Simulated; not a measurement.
Values are calculated unless marked as measured or tabulated.
All-electron atom: No in [Rn] 5f14 7s2 (the NIST ground configuration). Code: a radial shooting solver on a logarithmic mesh with Libxc functionals. Model: non-relativistic Kohn-Sham, LDA (Slater exchange, Perdew-Wang correlation), spin-polarised, spherical densities, point nucleus; relativity is left out, which matters for an element this heavy.

Unscreened Slater integrals over Kohn-Sham orbitals (eV). They are taken over the spin-up orbitals.

integral,value
"F0(7s,7s)",5.4681
"F0(7s,5f)",7.1137
"G3(7s,5f)",0.20336
"F0(7s,6p)",6.8732
"G1(7s,6p)",0.41138
"F0(7s,6s)",6.9434
"G0(7s,6s)",0.22939
"F0(5f,5f)",25.528
"F2(5f,5f)",12.667
"F4(5f,5f)",8.2919
"F6(5f,5f)",6.1000
"F0(5f,6p)",17.236
"F2(5f,6p)",6.5640
"G2(5f,6p)",3.4197
"G4(5f,6p)",2.6175
"F0(5f,6s)",19.002
"G3(5f,6s)",3.8949
"F0(6p,6p)",14.506
"F2(6p,6p)",7.8934
"F0(6p,6s)",15.387
"G1(6p,6s)",10.543
"F0(6s,6s)",16.488

Run time: the calculation behind this needed 4.3 s of wall time on one thread (processor not recorded).
